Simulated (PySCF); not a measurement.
The same groups moved round the core (silole cyano). Isolated molecules, 0 K electronic values unless said otherwise. Strings in code marks are SMILES.

The HOMO from two functionals at the same geometries (B3LYP-D3(BJ)/def2-SVP), both in PySCF: PBE-D3(BJ)/def2-TZVP and B3LYP-D3(BJ)/def2-TZVP. B3LYP has the VWN-RPA correlation part, as in Gaussian. 

```tsv
species	PBE-D3(BJ)/def2-TZVP (eV)
`C(#N)C1[SiH2]C=CC=1`	-6.39
`N#CC1=C[SiH2]C=C1`	-6.51
`C1C=C[SiH](C#N)C=1`	-6.37
```

Question: What does B3LYP-D3(BJ)/def2-TZVP give for each?

Answer: 
- `C(#N)C1[SiH2]C=CC=1`: -7.14
- `N#CC1=C[SiH2]C=C1`: -7.27
- `C1C=C[SiH](C#N)C=1`: -7.14
Over these rows, drawn at random from the members with no instability flagged (it was tested for open shells, ions and some series alone), PBE minus B3LYP-D3(BJ): mean +0.76 eV, from +0.75 eV to +0.76 eV.
